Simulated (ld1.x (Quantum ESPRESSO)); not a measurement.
**Configuration tests for Fr (TM)**

ld1.x (Quantum ESPRESSO) 7.5 input, shortened:

```
&input
   title='Fr', zed=87., rel=2, dft='PZ', iswitch=3,
   config='[Rn] 6d0 7s0 7p0', rel_dist='average'
 /
 &inputp
   pseudotype=2, tm=.true., lloc=-1, rcloc=2.85,
   nlcc=.true., new_core_ps=.true., rcore=1.50
 /
3
6S  1  0   2.00   0.00  3.05  3.05  0.0
6P  2  1   6.00   0.00  3.35  3.35  0.0
6D  3  2   0.00   0.00  4.20  4.20  0.0
 &test
   configts(1)='6s2 6p6 6d0 7s0 7p0'
 /
```

Open shells are filled in proportion to 2j + 1 (rel_dist='average').

Energies are relative to the spin-unpolarised reference configuration 6s2 6p6 6d0 7s0 7p0; without spin polarisation the order of configurations can differ from experiment.

Question: Give the all-electron excitation energy and the error of the potential for: 6s2 6p6 6d0 7s1 7p0; 6s2 6p6 6d0 7s0.5 7p0; 6s2 6p6 6d0 7s0 7p1; 6s2 6p6 6d1 7s0 7p0; 6s2 6p5 6d0 7s1 7p0; 6s1 6p6 6d0 7s1 7p0; 6s2 6p6 6d0.5 7s0.5 7p0.

Answer:

```csv
valence configuration,charge,ΔE all-electron (eV),error AE − PS (meV)
6s2 6p6 6d0 7s1 7p0,0,-4.193,-84
6s2 6p6 6d0 7s0.5 7p0,+0.5,-2.566,-54
6s2 6p6 6d0 7s0 7p1,0,-2.486,-20
6s2 6p6 6d1 7s0 7p0,0,-2.205,-0.3
6s2 6p5 6d0 7s1 7p0,+1,12.595,-200
6s1 6p6 6d0 7s1 7p0,+1,29.189,-361
6s2 6p6 6d0.5 7s0.5 7p0,0,-3.194,-43
```

Levels in the configuration 6s1 6p6 6d0 7s1 7p0:

```tsv
level	all-electron (eV)	pseudo (eV)
6s j=1/2	-38.487	-38.982
6p j=1/2	-25.205	-25.454
6p j=3/2	-20.038	-20.231
7s j=1/2	-7.793	-7.684
```

The calculation behind this needed 2.7 s of wall time on one thread (processor not recorded).
